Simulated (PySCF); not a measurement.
Compounds:

A. `CCc1nn(C)nc1C`
B. `CC(C)(C)c1cn[nH]n1`
C. `c1c(C)nnn1C(C)C`
D. `InChI=1S/C6H11N3/c1-3-6-5-7-9(4-2)8-6/h5H,3-4H2,1-2H3`

Spectrum 1. ¹H NMR (500 MHz, computed): δ 10.93 (br s, 1H), 7.58 (s, 1H), 1.45 (s, 9H). ¹³C{¹H} NMR (computed): δ 162.7 (C), 134.1 (CH), 32.8 (C), 32.4 (CH3).

Spectrum 2. ¹H NMR (500 MHz, computed): δ 7.45 (s, 1H), 4.44 (q, 2H), 2.79 (q, 2H), 1.44 (t, 3H), 1.24 (t, 3H). ¹³C{¹H} NMR (computed): δ 155.6 (C), 137.1 (CH), 51.4 (CH2), 23.8 (CH2), 20.7 (CH3), 19.5 (CH3).

Spectrum 3. ¹H NMR (500 MHz, computed): δ 4.11 (s, 3H), 2.73 (q, 2H), 2.42 (s, 3H), 1.17 (t, 3H). ¹³C{¹H} NMR (computed): δ 152.8 (C), 145.3 (C), 41.1 (CH3), 22.7 (CH2), 18.0 (CH3), 12.1 (CH3).

Spectrum 4. ¹H NMR (500 MHz, computed): δ 7.30 (s, 1H), 4.91 (sept, 1H), 2.56 (s, 3H), 1.47 (d, 6H). ¹³C{¹H} NMR (computed): δ 148.9 (C), 122.5 (CH), 53.1 (CH), 26.4 (CH3), 13.5 (CH3).

Calculated, not measured (PySCF 2.14): PBE0/pcSseg-1 with gauge-including orbitals, geometry from GFN2-xTB. Non-relativistic Hamiltonian, equivalent nuclei averaged, single conformer, no solvent.

Referencing at the same level of theory: ¹H and ¹³C vs TMS. Where no couplings were computed, multiplicities follow the n + 1 count of equivalent neighbours, and m marks all less simple cases (inequivalent or close neighbours, rings, F or P nearby). Shifts are as computed. Against solution values, carbons near 30 ppm lie about +3 ppm off and those near 130 ppm about +5 ppm. Of 1211 compounds with measured shifts, 218 miss one by over three times the rms of a fit or turn the order of signals round; such compounds aren't used in these exercises. OH and NH positions are gas-phase values without hydrogen bonding to other molecules.

Which spectrum belongs to which compound?

Results:

1–B, 2–D, 3–A, 4–C.

- Spectrum 1 (B): 4 ¹³C signals; δC 32.8 is a quaternary sp3 carbon on an aromatic ring; δC 32.4 is a methyl carbon.
- Spectrum 2 (D): 6 ¹³C signals; δC 51.4 is an sp3 CH2 bonded to N; δC 23.8 is an sp3 CH2 on an aromatic ring.
- Spectrum 3 (A): 6 ¹³C signals; δC 41.1 is a methyl carbon bonded to N; δC 22.7 is an sp3 CH2 on an aromatic ring.
- Spectrum 4 (C): 5 ¹³C signals; δC 53.1 is an sp3 CH bonded to N; δC 26.4 is a methyl carbon.

Cost: 4 timed runs behind this (PBE0/pcSseg-1 NMR shielding; inputs of 20 atoms) took 34 s to 2.8 min of wall time each, on one thread of Arm Neoverse V1 or Arm Neoverse V2 (where recorded). Some hosts were shared with other jobs.
